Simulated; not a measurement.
Values are calculated unless marked as measured or tabulated.
U2+, 90 electrons, occupied as [Rn] 5f4. Code: a radial shooting solver on a logarithmic mesh with Libxc functionals. Model: scalar-relativistic Kohn-Sham, PBE, spin-polarised, spherical densities, point nucleus; open shells are filled with parallel spins first (spin-orbit coupling, left out, can overturn this in heavy ions).

Unscreened Slater integrals over Kohn-Sham orbitals (cm^-1). They are taken over the spin-up orbitals.

| integral | value |
|---|---|
| F0(5f,5f) | 132540 |
| F2(5f,5f) | 63956 |
| F4(5f,5f) | 41013 |
| F6(5f,5f) | 29833 |
| F0(5f,6p) | 116190 |
| F2(5f,6p) | 54265 |
| G2(5f,6p) | 40641 |
| G4(5f,6p) | 29117 |
| F0(5f,6s) | 131900 |
| G3(5f,6s) | 44533 |
| F0(5f,5d) | 162430 |
| F2(5f,5d) | 72334 |
| F4(5f,5d) | 45324 |
| G1(5f,5d) | 82631 |
| G3(5f,5d) | 50659 |
| G5(5f,5d) | 35993 |
| F0(6p,6p) | 107970 |
| F2(6p,6p) | 59081 |
| F0(6p,6s) | 118050 |
| G1(6p,6s) | 73424 |
| F0(6p,5d) | 131960 |
| F2(6p,5d) | 43559 |
| G1(6p,5d) | 13023 |
| G3(6p,5d) | 12335 |
| F0(6s,6s) | 133100 |
| F0(6s,5d) | 156820 |
| G2(6s,5d) | 27508 |
| F0(5d,5d) | 222350 |
| F2(5d,5d) | 117870 |
| F4(5d,5d) | 80206 |

Derived for the open shells (J is the average intra-shell exchange parameter used in DFT+U). 5f: F4/F2 = 0.641, F6/F2 = 0.466, J = (286 F2 + 195 F4 + 250 F6)/6435 = 5244 cm^-1.

The calculation behind this took 0.31 s of wall time on one thread (processor not recorded).
